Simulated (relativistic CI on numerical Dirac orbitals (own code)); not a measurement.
## Line list: Forbidden lines, Sg6+

Computed by Dirac-Coulomb-Breit CI, separate exchange-only KLI orbitals for each configuration, model QED (radiative potential, 1s self-energy scaled to tabulated hydrogen-like ionisation energies), unscaled Slater integrals (own radial code, finite nucleus).

CI space (outside the closed core [Xe] 4f14 5d10): 5f¹⁴6s²6p⁶, 5f¹⁴6s²6p⁵6d, 5f¹³6s²6p⁶6d, 5f¹³6s²6p⁶7s, 5f¹⁴6s²6p⁵6f, 5f¹³6s²6p⁶5g, 5f¹⁴6s²6p⁵7s, 5f¹³6s²6p⁶7p, 5f¹⁴6s²6p⁵6g, 5f¹⁴6s6p⁶6d, 5f¹⁴6s²6p⁵7p, 5f¹³6s²6p⁶7d, 5f¹³6s²6p⁶6f, 5f¹³6s²6p⁶8s, 5f¹³6s²6p⁶8p, 5f¹⁴6s²6p⁵7d, 5f¹⁴6s6p⁶6f, 5f¹⁴6s²6p⁵8s, 5f¹³6s²6p⁶7f, 5f¹³6s²6p⁶9s, 5f¹⁴6s²6p⁵8p, 5f¹⁴6p⁶6d², 5f¹⁴6p⁵6d³, 5f¹³6p⁶6d³, 5f¹³6p⁶6d²7s, 5f¹⁴6p⁵6d²6f, 5f¹³6p⁶5g6d², 5f¹⁴6p⁵6d²7s. Double excitations out of closed p, d and f shells are left out; levels of such configurations are missing from the list, as are those of other unlisted configurations, and high levels can miss mixing partners. These lack a partner that the ground configuration has and come out too high: 5f¹³6s²6p⁶7p, 5f¹⁴6s²6p⁵6g, 5f¹⁴6s²6p⁵7p, 5f¹³6s²6p⁶7d, 5f¹³6s²6p⁶6f.

| λ vac (Å) | Lower | Upper | Type | A (s⁻¹) | log gf |
| --- | --- | --- | --- | --- | --- |
| 1391.0 | 5f¹³6s²6p⁶6d ³P°2 [2] | 5f¹³6s²6p⁶7s ³F°4 [29] | E2 | 2.33e+02 | -6.22 |
| 1538.9 | 5f¹³6s²6p⁶6d ³H°5 [3] | 5f¹³6s²6p⁶7s ¹F°3 [30] | E2 | 3.71e+02 | -6.03 |
| 1566.3 | 5f¹³6s²6p⁶6d ³H°5 [3] | 5f¹³6s²6p⁶7s ³F°4 [29] | E2 | 6.91e+01 | -6.64 |
| 1670.7 | 5f¹³6s²6p⁶6d ³D°3 [4] | 5f¹³6s²6p⁶7s ³F°4 [29] | E2 | 1.23e+02 | -6.34 |
| 1758.7 | 5f¹³6s²6p⁶6d ³G°4 [5] | 5f¹³6s²6p⁶7s ³F°4 [29] | E2 | 1.06e+02 | -6.35 |
| 2085.8 | 5f¹³6s²6p⁶6d ³H°6 [8] | 5f¹³6s²6p⁶7s ³F°4 [29] | E2 | 1.24e+02 | -6.14 |
| 2908.1 | 5f¹³6s²6p⁶6d ³F°4 [10] | 5f¹³6s²6p⁶6d ³G°4 [27] | M1 | 9.34e+01 | -5.97 |
| 3036.1 | 5f¹³6s²6p⁶6d ³F°4 [10] | 5f¹³6s²6p⁶6d ³F°3 [26] | M1 | 2.90e+02 | -5.55 |
| 3105.2 | 5f¹³6s²6p⁶6d ³G°4 [5] | 5f¹³6s²6p⁶6d ³G°3 [19] | M1 | 3.38e+02 | -5.47 |
| 3159.5 | 5f¹³6s²6p⁶6d ³H°6 [8] | 5f¹³6s²6p⁶6d ³H°5 [23] | M1 | 3.89e+02 | -5.19 |
| 3190.3 | 5f¹³6s²6p⁶6d ¹D°2 [9] | 5f¹³6s²6p⁶6d ³D°2 [24] | M1 | 1.15e+02 | -6.06 |
| 3297.0 | 5f¹³6s²6p⁶6d ³D°3 [11] | 5f¹³6s²6p⁶6d ³F°3 [26] | M1 | 1.11e+02 | -5.90 |
| 3353.9 | 5f¹³6s²6p⁶6d ³G°5 [12] | 5f¹³6s²6p⁶6d ³G°4 [27] | M1 | 2.79e+02 | -5.37 |
| 3448.6 | 5f¹³6s²6p⁶6d ³H°5 [3] | 5f¹³6s²6p⁶6d ³H°4 [14] | M1 | 2.66e+02 | -5.37 |
| 3611.6 | 5f¹³6s²6p⁶6d ³D°3 [4] | 5f¹³6s²6p⁶6d ³F°2 [15] | M1 | 2.57e+02 | -5.60 |
| 4070.9 | 5f¹³6s²6p⁶6d ³D°3 [11] | 5f¹³6s²6p⁶6d ³D°2 [24] | M1 | 1.47e+02 | -5.74 |
| 4615.6 | 5f¹³6s²6p⁶6d ³H°5 [3] | 5f¹³6s²6p⁶6d ³F°4 [10] | M1 | 4.36e+01 | -5.90 |
| 4930.6 | 5f¹³6s²6p⁶6d ³D°3 [4] | 5f¹³6s²6p⁶6d ³D°3 [11] | M1 | 5.64e+01 | -5.84 |
| 5194.5 | 5f¹³6s²6p⁶6d ³G°4 [5] | 5f¹³6s²6p⁶6d ³G°5 [12] | M1 | 5.14e+01 | -5.64 |
| 6288.6 | 5f¹³6s²6p⁶6d ³H°5 [3] | 5f¹³6s²6p⁶6d ³H°6 [8] | M1 | 4.80e+01 | -5.43 |

Terms are leading LS components. Brackets give the number of a level in order of energy, since labels repeat. The list gives strong lines, with weight on those to low levels, among the lowest 233 of 2392 levels, so that lines to higher ones, which can be the strongest, are missing. Levels whose partners in the same complex of configurations lie outside the list can be far off, and so can their lines. Rates are taken at the computed energies, electric ones in the length gauge.

At this charge configurations can still be misplaced by up to about 7 % of their energy. Levels and lines within the n = 5 or 6 shells can be off by up to 10 % or somewhat more, and those that change n by about 2 %, since core polarisation is missing. Levels that differ in their count of f electrons can be misplaced by several ten thousand cm⁻¹, since the correlation energy of f electrons is missing or only estimated; rates across such gaps can be off by orders of magnitude.

LS names give the leading component of a level, which can be under half, so a name can repeat, a term be missing and a line seem to break the LS rules.

The calculation behind this took 5.7 s on one thread of Arm Neoverse V1. The host was shared, so the time is rough.
